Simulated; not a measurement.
Reactions of AlClFH₃Si, SMILES `[F][AlH][SiH2]Cl`.

Computed with an electronic-structure code on PBE0-D4/def2-TZVP structures; ΔE is electronic, products minus reactants. CCSD(T)/CBS adds triple-zeta CCSD(T) − MP2 to the extrapolated MP2 energy (def2 sets, frozen cores). This one scheme is used for every species. DFT in def2-TZVPP. B3LYP here is the variant with VWN-RPA as its local correlation; programs differ in this. For Ge outer-core shells are correlated without core-valence functions, which leaves a few kJ/mol of doubt a bond. Scalar relativity is left out up to krypton. One conformer a species, not always the lowest. Close contacts that the SMILES don't draw, and that count in the energies: Cl···Al 2.50 Å in `[SiH3][CH2][AlH][SiH2]Cl`.

```
                                                                             reaction  CCSD(T)/CBS(def2) (kJ/mol)
`[F][AlH][SiH2]Cl` + `NB([SiH3])C[SiH3]` → `[SiH3][CH2][AlH][SiH2]Cl` + `NB(F)[SiH3]`                          60
                    `[F][AlH][SiH2]Cl` + `[SiH3]S` → `[F][AlH][S][SiH3]` + `[SiH3]Cl`                        -125
          `[F][AlH][SiH2]Cl` + `C[B](C)[GeH3]` → `C[B]([GeH3])[AlH][F]` + `C[SiH2]Cl`                          25
   `[F][AlH][SiH2]Cl` + `C=CN([SiH3])C=O` → `C=CN([SiH3])[SiH2]Cl` + `O=[CH][AlH][F]`                           5
 `[F][AlH][SiH2]Cl` + `C[NH][Al]([OH])[SH]` → `[OH][Al]([SH])[AlH][F]` + `CN[SiH2]Cl`                           ?
```

**Question.** Fill in the missing values. (Estimate.)

**Answer.** The calculation gave: `[F][AlH][SiH2]Cl` + `C[NH][Al]([OH])[SH]` → `[OH][Al]([SH])[AlH][F]` + `CN[SiH2]Cl`: +3.7 kJ/mol.

Largest T1 diagnostic: 0.015, for `O=[CH][AlH][F]`.

Wall-clock times of runs on species here (5 to 15 atoms): PBE0-D4/def2-TZVPP single point (16 runs), 1.1 to 6.5 s each on 2 to 4 threads, plus one NVIDIA H100 GPU for one of the runs; PBE0-D4/def2-TZVP vibrational analysis (12 runs), 13 s to 10 min each on 2 to 4 threads. They ran on various AMD EPYC, Arm Neoverse and Intel Xeon processors (where recorded). Some hosts and some GPUs were shared with other jobs. The program was a development build.
